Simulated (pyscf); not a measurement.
H₃C–O–Ru(=O)(=O)(=O)–OH, singlet

Gas-phase minimum from PySCF at ωB97X-D3(BJ)/def2-SVP, one conformer. 

```
O
C 1 1.4007
H 2 1.1018 1 108.35
H 2 1.1080 3 109.50 1 120.98
H 2 1.1080 3 109.49 4 118.07
Ru 1 1.9580 2 116.09 3 179.97
O 6 1.6544 1 90.36 2 54.57
O 6 1.6544 7 109.50 5 67.41
O 6 1.6697 7 103.82 5 177.75
O 6 1.8995 7 123.72 5 -93.55
H 10 0.9755 6 103.96 7 79.11
```

Properties at ωB97X-D3(BJ)/def2-SVP:

```json
{
 "harmonic_wavenumbers_unscaled": "43, 141, 222, 246, 302, 355, 372, 404, 408, 464, 547, 672, 684, 987, 1019, 1030, 1124, 1134, 1156, 1175, 1450, 1452, 1473, 3003, 3083, 3148, 3733 cm⁻¹",
 "zero_point_energy": "42.6 kcal/mol",
 "rotational_symmetry_number": "1",
 "Entropy of this conformer at 298 K and 1 atm, rigid rotor and harmonic oscillator, modes under 100 cm⁻¹ raised to 100": "366.5 J/(mol K)",
 "dipole_moment": "2.55 D"
}
```

Single-point totals, which compare only within one level:

| level | total energy (hartree) |
|---|---|
| ωB97X-D3(BJ)/def2-TZVP | -511.65260 |
| PBE/def2-TZVP | -511.28620 |
| r²SCAN/def2-TZVP | -511.51068 |
| B3LYP-D3(BJ)/def2-TZVP | -511.65500 |
| PBE0-D3(BJ)/def2-TZVP | -511.14071 |
| M06-2X/def2-TZVP | -511.22571 |
| ωB97M-D3(BJ)/def2-TZVP | -511.60526 |

The lowest mode is so soft that the shape along it may change with the basis. Soft torsions are taken as harmonic, which can shift the entropy by several J/(mol K). One closed-shell reference is unstable to symmetry breaking; treat the single-reference values with care. Elements past Kr carry the def2 core potentials, without spin-orbit coupling.
